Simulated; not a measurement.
Reactions of CH₄B₂F₂O₂ (`OBCOB(F)F`).

Calculated with an electronic-structure code (gas phase, PBE0-D4/def2-TZVP geometries, no zero-point term in ΔE). CBS: MP2 limit from def2 TZ/QZ plus the TZ coupled-cluster correction, frozen cores. This one scheme is used for every species, atoms too. For atomizations the MP2-based limit and the directly extrapolated one differ by several kJ/mol either way, and by 10 to 25 for some Ge, Se and Sn compounds, so smaller differences from it don't rank the levels. Functionals use def2-TZVPP. No spin–orbit coupling; open shells (•) take unrestricted orbitals. Spin–orbit coupling would lower the free atoms: a little for B, C, F, O. One conformer a species, not always the lowest.

```csv
reaction,r2SCAN-D4 (kJ/mol),CCSD/CBS(def2) (kJ/mol),CCSD(T)/CBS(def2) (kJ/mol)
`OBCOB(F)F` + `CO[SiH3]` → `CO[SiH2]BO` + `COB(F)F`,29,32,31
`OBCOB(F)F` + `BC` → `BCBO` + `COB(F)F`,-5,-4,-5
`OBCOB(F)F` + HCl → `FB(F)Cl` + `OBCO`,61,67,66
`OBCOB(F)F` + H₂ → `COB(F)F` + `BO`,1,-9,-5
`OBCOB(F)F` + H₂ → `CBO` + `OB(F)F`,-109,-116,-112
`OBCOB(F)F` + `[SiH3]S` → `OBCS[SiH3]` + `OB(F)F`,-32,-33,-36
`OBCOB(F)F` + `N[SiH3]` → `FB(F)N[SiH3]` + `OBCO`,25,25,25
`OBCOB(F)F` + `C[SiH](O)F` → `OB[SiH](O)F` + `CCOB(F)F`,89,83,84
`OBCOB(F)F` → 2 B• + C• + 2 F• + 4 H• + 2 O•,4912,4792,4867
`OBCOB(F)F` + H₂S → `FB(F)S` + `OBCO`,75,83,80
```

Largest T1 diagnostic: 0.014, for B•.

Wall-clock times of runs on species here (2 to 12 atoms): PBE0-D4/def2-TZVPP single point (22 runs), 0.05 to 4.9 s each; PBE0-D4/def2-TZVP vibrational analysis (21 runs), 0.15 s to 5.4 min each. They ran on 2 to 4 threads of various AMD EPYC, Arm Neoverse and Intel Xeon processors (where recorded). Some hosts were shared with other jobs. The program was a development build.
